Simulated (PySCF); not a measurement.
C₄H₉FOSi.
SMILES with atom numbers: `[F:1][CH2:2][C@H:3]1[CH2:4][CH2:5][SiH2:6][O:7]1`

The computed photoelectron lines, unassigned: C 1s: 290.40 (area 1), 290.87 (area 1), 292.27 (area 1), 292.98 (area 1) eV; O 1s: 537.90 eV; F 1s: 692.53 eV; Si 1s: 1847.08 eV; Si 2p3/2: 107.23 eV.

Level of theory: PySCF, delta-SCF UKS SCAN, pcX-2 on the ionised atom, pcseg-1 elsewhere, spin-free X2C. One conformer (not necessarily the lowest) at the PBE0-D3(BJ)/def2-SVP geometry, without solvent, vibrations or thermal averaging.

Problem. Assign the C 1s lines to atoms.

Solution. 290.40 eV: C5 (sp3 carbon bound to silicon); 290.87 eV: C4 (ring CH2 carbon); 292.27 eV: C3 (sp3 carbon bound to oxygen); 292.98 eV: C2 (sp3 C–F carbon). Lowest listed C 1s: C5, bonded to C, 2 H and Si. Highest, 2.58 eV above it: C2, bonded to F, C and 2 H. The widest gap between neighbouring values is 1.40 eV, between 290.87 and 292.27 eV. Summing the Pauling electronegativity differences to the bonded atoms, each weighted by its formal bond order, gives -1.35 for the lowest site and +0.73 for the highest; no listed site has a larger sum than the highest.

Bonded neighbours of each site: F1: C; C2: F, C and 2 H; C3: O, 2 C and H; C4: 2 C and 2 H; C5: C, 2 H and Si; Si6: O, C and 2 H; O7: C and Si.

Problem. What is the C 1s shift of C2 against C4?

Solution. 292.98 − 290.87 = +2.11 eV, or +204 kJ/mol.

Spin–orbit and ligand-field terms were added within each 2p shell after the spin-free SCF. 2p1/2 minus 2p3/2 (ligand field included): Si 0.63 eV.

Cost: the PySCF run behind this (16 atoms in its input) took 4.5 min on one thread of Intel Xeon at 2.5 GHz, with a peak memory of 0.66 GiB. The host was shared with other jobs, which can slow a run.
